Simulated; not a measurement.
Values are calculated unless marked as measured or tabulated.
Correlation energies from several functionals, in hartree. Species: Mo [Kr] 4d5 5s1; Pb4+ [Xe] 4f14 5d10; N3+ [He] 2s2; Mc [Rn] 5f14 6d10 7s2 7p3; Og [Rn] 5f14 6d10 7s2 7p6. Level of theory: non-relativistic Kohn-Sham, exchange-only B88, spin-polarised, spherical densities, point nucleus (a radial shooting solver on a logarithmic mesh with Libxc functionals). Every spin shell is full or empty, so the densities are truly spherical. Functionals are evaluated on that one density, not self-consistently.

functional	Mo	Pb4+	N3+	Mc	Og
PW92	-3.8119	-8.3669	-0.29209	-12.515	-12.883
VWN5	-3.8295	-8.4011	-0.29338	-12.562	-12.931
PZ	-3.8048	-8.3741	-0.29167	-12.532	-12.905
Wigner	-2.0708	-4.2569	-0.20354	-6.1762	-6.4039
Chachiyo	-3.7562	-8.2787	-0.28616	-12.392	-12.759
PBE	-2.0778	-4.9255	-0.098619	-7.6150	-7.8549
PBEsol	-2.3657	-5.5042	-0.12179	-8.4574	-8.7200
LYP	-1.9973	-4.3241	-0.11999	-6.3885	-6.5793
P86	-2.3594	-5.5242	-0.11432	-8.5129	-8.7816
AM05	-3.5395	-7.8943	-0.25623	-11.882	-12.233
revTPSS	-2.1017	-4.9600	-0.10525	-7.6597	-7.9039
SCAN	-2.0843	-4.9281	-0.099915	-7.6669	-7.9052
r2SCAN	-2.1019	-4.9425	-0.10023	-7.6688	-7.9095
Tao-Mo	-1.9947	-4.8183	-0.077109	-7.4816	-7.7185

Run times: 5 timed runs behind this took 0.09 to 0.37 s of wall time each (median 0.26 s), on one thread of AMD EPYC 7R43. The hosts were shared with other jobs.
